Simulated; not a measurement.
Steps of a relaxation of CH₄Cl₂GeO, SMILES `[OH][GeH]([Cl])[CH2]Cl` with RKS PBE-D4/def2-SVP.

```sh
$ dft run in.yaml --threads 4 --pin off --events-out ev --progress --plain --max-ram 10444MiB
```

```yaml
crystal:
  periodic: [false, false, false]
  atoms:
    - {symbol: O, position_ang: [1.046200, 1.613200, -0.416200]}
    - {symbol: Ge, position_ang: [0.814100, -0.086700, -0.063100]}
    - {symbol: Cl, position_ang: [1.700300, -0.517800, 1.837100]}
    - {symbol: C, position_ang: [-0.996300, -0.533100, 0.003200]}
    - {symbol: Cl, position_ang: [-1.819800, -0.209400, -1.585400]}
    - {symbol: H, position_ang: [0.511400, 2.133300, 0.300900]}
    - {symbol: H, position_ang: [1.537600, -0.916500, -1.165100]}
    - {symbol: H, position_ang: [-1.530000, 0.076100, 0.786900]}
    - {symbol: H, position_ang: [-1.175000, -1.605300, 0.284700]}
basis:
  gaussian: {orbitals: def2-SVP}
hamiltonian: {xc: pbe, dispersion: d4}
relax: {f_tol: 0.03, max_steps: 200}
```

Positions (Å) and forces (eV/Å) along the path, 6 of 6 steps:

```xyz
9
step=1 energy=-84674.6591 eV
O     1.046    1.613   -0.416   -1.117    2.079    1.490
Ge    0.814   -0.087   -0.063    1.689   -0.768   -1.132
Cl    1.700   -0.518    1.837    0.213   -0.196    0.754
C    -0.996   -0.533    0.003   -2.697   -0.491    0.724
Cl   -1.820   -0.209   -1.585    0.261   -0.084    0.255
H     0.511    2.133    0.301    1.247   -0.921   -1.662
H     1.538   -0.916   -1.165    0.012    0.255    0.145
H    -1.530    0.076    0.787    0.224   -0.259   -0.374
H    -1.175   -1.605    0.285    0.168    0.386   -0.200
9
step=2 energy=-84674.8924 eV
O     1.065    1.638   -0.427   -0.410    0.703    0.566
Ge    0.823   -0.090   -0.101    0.677   -0.214   -0.111
Cl    1.656   -0.549    1.864    0.059   -0.063    0.144
C    -1.044   -0.546    0.039   -1.012   -0.268    0.062
Cl   -1.822   -0.242   -1.568    0.021   -0.022    0.091
H     0.585    2.161    0.270    0.451   -0.314   -0.632
H     1.598   -0.854   -1.200   -0.066    0.088    0.060
H    -1.581    0.055    0.810    0.176   -0.052   -0.143
H    -1.191   -1.619    0.296    0.103    0.142   -0.038
9
step=3 energy=-84674.9289 eV
O     1.086    1.654   -0.425    0.039   -0.161   -0.049
Ge    0.831   -0.082   -0.085    0.102   -0.007    0.002
Cl    1.659   -0.577    1.890   -0.052    0.021   -0.089
C    -1.075   -0.562    0.030   -0.159   -0.004   -0.106
Cl   -1.867   -0.268   -1.567    0.089   -0.028    0.151
H     0.631    2.198    0.241   -0.058    0.177    0.104
H     1.598   -0.819   -1.195    0.042   -0.022   -0.021
H    -1.587    0.043    0.803   -0.026    0.021    0.010
H    -1.188   -1.633    0.292    0.024    0.003   -0.003
9
step=4 energy=-84674.9142 eV rejected
O     1.093    1.655   -0.388    0.215   -0.233   -0.322
Ge    0.823   -0.092   -0.101    0.017    0.475    0.231
Cl    1.642   -0.624    1.867   -0.055   -0.018   -0.040
C    -1.091   -0.545    0.019    0.099   -0.100    0.138
Cl   -1.903   -0.326   -1.556   -0.057    0.043   -0.183
H     0.654    2.257    0.234   -0.139   -0.036    0.203
H     1.627   -0.818   -1.191   -0.032    0.015   -0.073
H    -1.615    0.057    0.790    0.097   -0.004   -0.019
H    -1.142   -1.609    0.308   -0.144   -0.142    0.065
9
step=5 energy=-84674.9325 eV
O     1.089    1.658   -0.419    0.000   -0.040   -0.002
Ge    0.828   -0.079   -0.093   -0.008    0.025    0.031
Cl    1.637   -0.594    1.879    0.007    0.008   -0.004
C    -1.081   -0.564    0.031    0.003    0.010   -0.021
Cl   -1.869   -0.293   -1.561   -0.016   -0.004   -0.015
H     0.652    2.224    0.244    0.002   -0.001    0.011
H     1.606   -0.811   -1.202    0.004    0.003   -0.012
H    -1.594    0.047    0.799    0.003    0.002    0.004
H    -1.180   -1.633    0.306    0.005   -0.004    0.008
9
step=6 energy=-84674.9329 eV
O     1.090    1.657   -0.414   -0.018    0.012    0.006
Ge    0.825   -0.079   -0.094    0.005    0.023    0.004
Cl    1.642   -0.589    1.875   -0.005   -0.007    0.002
C    -1.085   -0.564    0.027    0.006   -0.008    0.004
Cl   -1.876   -0.311   -1.567    0.005   -0.001    0.001
H     0.667    2.223    0.259    0.015   -0.022   -0.012
H     1.604   -0.807   -1.206   -0.005    0.000   -0.003
H    -1.599    0.052    0.790    0.001    0.001   -0.004
H    -1.180   -1.630    0.313   -0.005    0.001    0.003
```

Hardware: 4 threads of an Arm Neoverse V1 on a shared host. Wall time 10 s, peak host memory 0.18 GiB.
